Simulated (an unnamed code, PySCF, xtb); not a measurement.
Reaction R1 → P1 + P2, each structure at its B3LYP-D3(BJ)/def2-TZVP stationary point, reached from a drawn start (curvature not checked).
R1, Cl4H3NTi (SMILES N.[Cl][Ti]([Cl])([Cl])[Cl]) (charge 0, multiplicity 1, Z-matrix in Å and degrees):
```
Ti
Cl 1 2.2121
Cl 1 2.2246 2 98.02
Cl 1 2.2246 2 98.02 3 -120.00
Cl 1 2.2246 2 98.02 4 -120.00
N 1 2.3071 3 81.98 2 -180.00
H 6 1.0150 1 110.52 3 -179.92
H 6 1.0150 7 108.40 1 121.26
H 6 1.0150 7 108.40 8 117.47
```
P1: Cl3H2NTi (SMILES [NH2][Ti]([Cl])([Cl])[Cl]), charge 0, multiplicity 1.
P2, HCl (SMILES Cl) (charge 0, multiplicity 1):
```
atom   x (Å)   y (Å)    z (Å)
----  ------  ------  -------
Cl    0.0000  0.0000   0.6410
H     0.0000  0.0000  -0.6410
```

P less R. No zero-point or thermal terms; no spin–orbit coupling. One arrangement of each flexible species, with no search for the lowest. No counterpoise correction.

Codes used: unnamed code; PySCF for the D3/D4 terms; xtb for the GFN methods. No computed number here is a measurement.

Problem. One of these levels gives 143.0 kJ/mol for the reaction energy. Name it.
(A) revPBE-D4/def2-TZVPPD
(B) GFN2-xTB
(C) HF/def2-SVPD

Solution. A, revPBE-D4/def2-TZVPPD. The others give 210.1 (GFN2-xTB), 119.5 (HF/def2-SVPD)
